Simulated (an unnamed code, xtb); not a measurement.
## Relative energy of two isomers of CH7FGeSi

Structure X: `[CH3][Ge@@H]([F])[SiH3]`, a singlet. Structure Y: `C[SiH2][GeH2][F]`, a singlet. Both are isolated molecules in the gas phase, relaxed with B3LYP/def2-SVP; the shapes shown needn't be the lowest conformers.

X (Å):

```xyz
11

C    -1.5053    0.6362   -1.8593
F    -1.2114    0.1021    1.0543
Ge   -0.3363   -0.0954   -0.4665
Si    0.1236   -2.4474   -0.6582
H    -0.9983    0.6054   -2.8365
H    -2.4365    0.0543   -1.9239
H    -1.7549    1.6815   -1.6228
H     0.9431    0.7632   -0.3085
H     0.9408   -2.9170    0.4968
H    -1.1563   -3.2119   -0.7050
H     0.8799   -2.6967   -1.9225
```

Y (Å):

```yaml
atoms:
  - { symbol: C, position_ang: [2.8662, 0.2116, -1.3756] }
  - { symbol: F, position_ang: [-0.6253, -1.1610, -1.9284] }
  - { symbol: Ge, position_ang: [-0.5695, 0.0202, -0.6173] }
  - { symbol: Si, position_ang: [1.3888, 1.3423, -1.0509] }
  - { symbol: H, position_ang: [3.1150, -0.3831, -0.4826] }
  - { symbol: H, position_ang: [2.6354, -0.4842, -2.1975] }
  - { symbol: H, position_ang: [3.7539, 0.8005, -1.6561] }
  - { symbol: H, position_ang: [1.1091, 2.2086, -2.2346] }
  - { symbol: H, position_ang: [1.6261, 2.2287, 0.1296] }
  - { symbol: H, position_ang: [-1.9174, 0.7754, -0.6780] }
  - { symbol: H, position_ang: [-0.5062, -0.8181, 0.6820] }
```

Runs give these differences E(Y) − E(X): GFN2-xTB +2.38 kcal/mol; HF/STO-3G −0.42 kcal/mol (at GFN2-xTB geometries); r2SCAN-D4/def2-SVP −0.42 kcal/mol (at GFN2-xTB geometries).

Task: Estimate E(Y) − E(X) at the level CCSD(T)/def2-SVP + ΔMP2/def2-TZVPP.

Result: Too close to call at this level: CCSD(T)/def2-SVP + ΔMP2/def2-TZVPP gives E(Y) − E(X) = +0.18 kcal/mol.

The same difference at several levels:

```json
{"level": "GFN2-xTB", "geometry": "GFN2-xTB", "E(Y) − E(X) (kcal/mol)": "+2.38", "departure from the last row (kcal/mol)": "+2.20", "job, with rough time for the two": "optimisation"}
{"level": "HF/STO-3G", "geometry": "GFN2-xTB", "E(Y) − E(X) (kcal/mol)": "−0.42", "departure from the last row (kcal/mol)": "−0.60", "job, with rough time for the two": "single point, 0.32 s"}
{"level": "r2SCAN-D4/def2-SVP", "geometry": "GFN2-xTB", "E(Y) − E(X) (kcal/mol)": "−0.42", "departure from the last row (kcal/mol)": "−0.59", "job, with rough time for the two": "single point, 2.1 s"}
{"level": "B3LYP/def2-SVP", "geometry": "B3LYP/def2-SVP", "E(Y) − E(X) (kcal/mol)": "−0.39", "departure from the last row (kcal/mol)": "−0.57", "job, with rough time for the two": "optimisation, 32 s"}
{"level": "HF/def2-SVP", "geometry": "B3LYP/def2-SVP", "E(Y) − E(X) (kcal/mol)": "−0.62", "departure from the last row (kcal/mol)": "−0.80", "job, with rough time for the two": "part of the CCSD(T) run"}
{"level": "MP2/def2-SVP", "geometry": "B3LYP/def2-SVP", "E(Y) − E(X) (kcal/mol)": "−0.22", "departure from the last row (kcal/mol)": "−0.40", "job, with rough time for the two": "part of the CCSD(T) run"}
{"level": "CCSD(T)/def2-SVP", "geometry": "B3LYP/def2-SVP", "E(Y) − E(X) (kcal/mol)": "−0.20", "departure from the last row (kcal/mol)": "−0.38", "job, with rough time for the two": "single point"}
{"level": "CCSD(T)/def2-SVP + ΔMP2/def2-TZVPP", "geometry": "B3LYP/def2-SVP", "E(Y) − E(X) (kcal/mol)": "+0.18", "departure from the last row (kcal/mol)": "", "job, with rough time for the two": "single point, 21 s"}
```

As drawn, Y has 1 C–Si, 1 Ge–H in place of 1 C–Ge, 1 Si–H.

The largest departure from CCSD(T)/def2-SVP + ΔMP2/def2-TZVPP is that of GFN2-xTB, 2.20 kcal/mol. The last row adds to CCSD(T) the change of the MP2 difference between the two basis sets, here +0.38 kcal/mol.

With thermal terms from frequencies at re-optimised GFN2-xTB minima (ideal gas, soft modes damped towards free rotors, one conformer each, 298.15 K, 1 atm): on the last row, ΔE + ΔZPE = +0.40, ΔH = +0.16, ΔG = +0.52 kcal/mol.

The correlated steps freeze 16 core orbitals; the filled d shell of Ge is correlated, in a basis made for valence electrons. Mirror images aren't counted in ΔG. Codes used: unnamed code, xtb 6.7.1; the last row on 2 threads of Intel(R) Xeon(R) 6975P-C (Granite Rapids) on a shared host.
